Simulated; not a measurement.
Trial structure: [C2H7OSi]− (intended: bonds 6 C–H, 2 C–Si, 1 H–Si, 1 O–Si), torsions set: C1-Si2-C3-H9 = 120 deg, H5-C1-Si2-C3 = 120 deg.

```xyz
11

C     -0.5922    -1.3358     0.5000
Si     0.7370     0.0608     0.4533
C      0.0841     1.2406    -0.9184
O      2.1897    -0.4126     0.2954
H     -0.1945    -2.3253     0.2800
H     -1.0458    -1.3833     1.4896
H     -1.3985    -1.1409    -0.2053
H      0.4205     0.8451     1.7037
H     -0.1039     2.2398    -0.5260
H     -0.8617     0.8663    -1.3091
H      0.7654     1.3451    -1.7631
```
Charge -1, spin multiplicity 1.

Problem. What does the optimisation end at, by PBE0/def2-TZVPD, restricted as run?

Solution. After 16 energy evaluations the energy has fallen by 4.15 kcal/mol and the intended bonds are there. The end point (Cs): minimum. The set torsions now read 175, 67°.

Final geometry:
```xyz
11

C     -0.5424    -1.3713     0.4571
Si     0.5758     0.1763     0.5878
C      0.1291     1.1940    -0.9702
O      2.1000    -0.1065     0.7968
H     -0.2495    -1.9857    -0.4023
H     -0.4368    -1.9883     1.3557
H     -1.6017    -1.1075     0.3463
H     -0.1190     0.9769     1.6998
H      0.6494     2.1575    -0.9516
H     -0.9483     1.3889    -1.0415
H      0.4437     0.6656    -1.8778
```

Bonds are judged by distance (1.2 times the sum of covalent radii, 1.32 for bridging hydrogen, 1.5 where pieces are held stiffly; atoms across a flat four-ring of two O, N, S or halogen bridges, and doubly bridged s-block atoms, are not joined).
